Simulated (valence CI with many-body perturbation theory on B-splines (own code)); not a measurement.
Which ion has this spectrum?

A relativistic CI+MBPT calculation for an atom or ion with 33 electrons gives these levels (eV):

| J | Parity | E | g |
| --- | --- | --- | --- |
| 3/2 | odd | 0.00 | 1.33 |
| 3/2 | even | 278.57 | 0.78 |
| 5/2 | even | 427.24 | 1.19 |
| 3/2 | odd | 713.66 | 1.46 |
| 5/2 | odd | 718.70 | 1.08 |
| 5/2 | odd | 729.34 | 0.95 |
| 1/2 | odd | 733.83 | 0.65 |
| 7/2 | odd | 773.23 | 1.13 |
| 5/2 | even | 911.76 | 1.46 |
| 1/2 | even | 937.60 | 2.00 |
| 3/2 | even | 939.19 | 1.18 |
| 5/2 | even | 989.88 | 0.96 |
| 3/2 | even | 991.68 | 0.89 |
| 1/2 | even | 991.71 | 0.19 |

The energies are calculated, and their last digits are not significant.

Q: Which is it?
A. Mt76+
B. Hs75+
C. Bh74+
D. Db72+

A: C. Bh74+, ground level (4s^2 4p1/2^2 4p3/2) J=3/2.

Timing: the calculation behind this took 3.5 min on one thread of Intel Xeon 6975P-C (Granite Rapids). The host was shared, so the time is rough.
